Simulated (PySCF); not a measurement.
## Vertical excitation energies

CH7B3.
Atom-mapped SMILES: `[BH2:1][CH:2]([BH2:3])[BH2:4]` (hydrogens: H5, H6 on B1; H7 on C2; H8, H9 on B3; H10, H11 on B4)

Method used: PySCF, TDDFT CAM-B3LYP/def2-SVPD, vertical, gas phase, core orbitals frozen in the response. Geometry: PBE0-D3(BJ)/def2-SVP, one conformer, isolated molecule.

```csv
state,E (eV),E (hartree),f,"main configurations (H = HOMO, L = LUMO)"
S1,5.60,0.2058,0.0000,"H-1/H→L (≥50%), H-1/H→L+1 (≥33%)"
S2,6.06,0.2227,0.019,"H-1/H→L (≥30%), H-1/H→L+1 (≥30%), H-2→L (24%)"
S3,6.06,0.2228,0.019,"H-1/H→L+1 (≥30%), H-1/H→L (≥30%), H-2→L+1 (23%)"
S4,6.38,0.2343,0.0024,"H-3→L (26%), H-4→L+1 (24%), H-1/H→L (≥16%)"
S5,6.49,0.2383,0.0074,"H-3→L (33%), H-1/H→L+1 (≥18%), H-1/H→L (≥14%)"
S6,6.50,0.2387,0.035,"H-2→L (30%), H-4→L+1 (25%), H-1/H→L (≥12%)"
S7,6.50,0.2388,0.037,"H-2→L+1 (31%), H-3→L+1 (15%), H-4→L (14%)"
S8,7.18,0.2639,0.0076,"H-2→L (31%), H-4→L+1 (23%), H-3→L (22%)"
S9,7.19,0.2643,0.0081,"H-2→L+1 (31%), H-4→L (24%), H-3→L+1 (21%)"
```

Triplets, Tamm–Dancoff:

```
state  E (eV)  λ (nm)         main configurations (H = HOMO, L = LUMO)
   T1    5.13   241.9                 H-1/H→L (≥50%), H-1/H→L+1 (≥30%)
   T2    5.33   232.7    H-1/H→L (≥38%), H-1/H→L+1 (≥36%), H-2→L (12%)
   T3    5.33   232.6  H-1/H→L+1 (≥40%), H-1/H→L (≥34%), H-2→L+1 (12%)
   T4    5.77   215.0                 H-1/H→L+1 (≥38%), H-1/H→L (≥27%)
```

The lowest singlet comes at 221 nm (540 kJ/mol) in the ultraviolet; it is dark (f under 0.0005); its leading configuration is HOMO-1/HOMO→LUMO (≥50%). The most intense listed level is S6/S7 at 6.50 eV (191 nm, f = 0.072 summed), 0.90 eV above S1. S2/S3, S5/S6/S7 and S8/S9 lie within about 0.01 eV of each other in each set. Löwdin shares by element: HOMO (one of a set within 0.03 eV) boron 42% or more, carbon 17%, hydrogen 16% or more (atoms not listed hold the other 24%); LUMO (one of a set within 0.03 eV) boron 62%, carbon 15% (atoms not listed hold the other 24%). Of the 9 states listed, 4 reach f = 0.01 and 1 stays under 0.0005. Weighted by f, the mean energy of these states is 6.45 eV. The listed states span 1.59 eV, and the widest gap between neighbours is 0.68 eV (S7 to S8). The vertical ionisation energy (ΔSCF) is 11.51 eV, 4.32 eV above S9. Orbitals of the list HOMO-3 to LUMO+2 that lie within 0.01 eV of each other are written together with a slash and their weights summed (≥ marks a lower bound); for degenerate orbitals outside that list single weights are arbitrary. Singlets were solved by full linear response, triplets in the Tamm–Dancoff approximation. The highest level found (7.48 eV, f 0.0059 so far) is left out, since the window may have cut off a degenerate partner.

The TDDFT CAM-B3LYP/def2-SVPD run behind this (11 atoms in its input) took 62 s of wall time on one thread of Arm Neoverse V2, with a peak memory of 0.65 GiB. The host was shared with other jobs.
